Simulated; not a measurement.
```yaml
crystal:
  periodic: [false, false, false]
  atoms:
    - {symbol: Si, position_ang: [-1.031098, -1.557602, 0.195423]}
    - {symbol: F, position_ang: [-1.927354, -2.911486, 0.365271]}
    - {symbol: C, position_ang: [0.198411, -1.431398, 1.599649]}
    - {symbol: Si, position_ang: [1.230823, 0.117492, 1.413785]}
    - {symbol: F, position_ang: [2.300701, 0.219569, 2.642632]}
    - {symbol: C, position_ang: [2.144027, 0.054204, -0.217638]}
    - {symbol: Si, position_ang: [0.926138, -0.063016, -1.632723]}
    - {symbol: F, position_ang: [1.731090, -0.117755, -3.051941]}
    - {symbol: C, position_ang: [-0.104171, -1.611007, -1.428594]}
    - {symbol: C, position_ang: [-0.198584, 1.431440, -1.599580]}
    - {symbol: Si, position_ang: [-1.125852, 1.503135, 0.023529]}
    - {symbol: F, position_ang: [-2.104420, 2.809696, 0.044078]}
    - {symbol: C, position_ang: [-2.144040, -0.054153, 0.217478]}
    - {symbol: C, position_ang: [0.104355, 1.610912, 1.428692]}
    - {symbol: H, position_ang: [0.853706, -2.319766, 1.604386]}
    - {symbol: H, position_ang: [-0.336736, -1.410817, 2.564965]}
    - {symbol: H, position_ang: [2.766478, 0.958520, -0.333425]}
    - {symbol: H, position_ang: [2.821581, -0.817172, -0.233799]}
    - {symbol: H, position_ang: [-0.819275, -1.697751, -2.265095]}
    - {symbol: H, position_ang: [0.547977, -2.501216, -1.458184]}
    - {symbol: H, position_ang: [0.397313, 2.351336, -1.731236]}
    - {symbol: H, position_ang: [-0.914945, 1.379400, -2.437886]}
    - {symbol: H, position_ang: [-2.705898, -0.018255, 1.167035]}
    - {symbol: H, position_ang: [-2.882219, -0.122918, -0.600449]}
    - {symbol: H, position_ang: [0.703712, 2.532845, 1.331500]}
    - {symbol: H, position_ang: [-0.431762, 1.665772, 2.392126]}
basis:
  gaussian: {orbitals: def2-TZVP}
magnetization: {spin_polarized: true, initial_magnetization: 2}
hamiltonian: {xc: pbe0, dispersion: d4}
scf: {omitted_lower_state_checks: [starts]}
output: {orbitals: {seedname: orbitals}}
```

```sh
$ dft run in.yaml --threads 4 --pin off --events-out ev --progress --plain --max-ram 6963MiB
```

**Question.** Does this run fit into the memory that it is given?

**Answer.** No. It has 530 basis functions, and the program plans for 10 GiB where 7 GiB are given.

The PBE0-D4/def2-TZVP single point behind this (26 atoms in its input) lasted 17 s of wall time on 4 threads of Arm Neoverse V2. The host was shared, so the time is rough. The program was a development build.
